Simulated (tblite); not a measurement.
C₆H₁₃NO₂Si.
Structure used (GFN2-xTB), in Å, numbered top down from 1:
```
atom  x, y, z in Å
C1    -2.8728    1.6477    0.9321
N2    -1.7892    1.1655    0.5479
Si3   -1.3232    0.0496   -0.6773
C4    -0.3872   -1.3308    0.2679
C5    -0.7836   -2.7302   -0.1877
C6     1.1132   -1.1450    0.0863
O7     1.4826    0.1717    0.4849
C8     2.1284    0.9461   -0.3883
C9     2.3735    2.3137    0.1941
O10    2.4722    0.5949   -1.4870
H11   -2.8793    2.3607    1.7536
H12   -3.8485    1.4103    0.4993
H13   -2.3783   -0.5866   -1.4821
H14   -0.4701    0.8559   -1.5442
H15   -0.5967   -1.2397    1.3380
H16   -1.8447   -2.9004   -0.0229
H17   -0.5759   -2.8617   -1.2475
H18   -0.2269   -3.4884    0.3628
H19    1.3997   -1.2944   -0.9600
H20    1.6799   -1.8455    0.7117
H21    3.4439    2.4602    0.3201
H22    2.0099    3.0659   -0.5008
H23    1.8684    2.4071    1.1494
```

Calculated harmonic vibrations of the isolated species, GFN2-xTB (tblite), most abundant isotopes, no scaling. The method is semi-empirical: single wavenumbers can be off by several per cent or more. Modes of hydrogen on silicon can be 10 to 20 % off. One conformer, not necessarily the lowest. The optimisation stopped once no atom felt more than 0.01 eV/Å.

Lowest wavenumbers of the output (negative numbers stand for imaginary wavenumbers):
```
mode    cm-1
  1     -60.5
  2     -19.7
  3      39.3
  4      63.8
  5      80.3
  6      91.7
  7     154.5
  8     180.1
  9     228.0
 10     248.5
```

Task: Is this structure a minimum?

Result: No. 1 mode is imaginary beyond 20i (60i cm⁻¹), and 1 more slightly so (19.7i).

Task: Which atoms move in the imaginary modes?

Result: 60i: H22 (methyl hydrogen) 35 %, H21 (methyl hydrogen) 35 %, H23 (methyl hydrogen) 28 %; 20i: C1 (C=N carbon) 31 %, N2 (C=N nitrogen) 16 %, C9 (methyl carbon next to a carbonyl) 12 %. These are shares of the mass-weighted motion.

Task: What is the remedy?

Result: Step along such a mode in both directions, optimise again with tighter thresholds and repeat the frequencies. The zero-point energy of this point (112.6 kcal/mol) counts the 61 real modes alone, and thermal corrections from it aren't those of a minimum.

Timing: the GFN2-xTB harmonic vibrations run behind this (23 atoms in its input) took 1.2 s on one thread of Arm Neoverse V1, with a peak memory of 0.18 GiB. The host was shared with other jobs, which can slow a run.
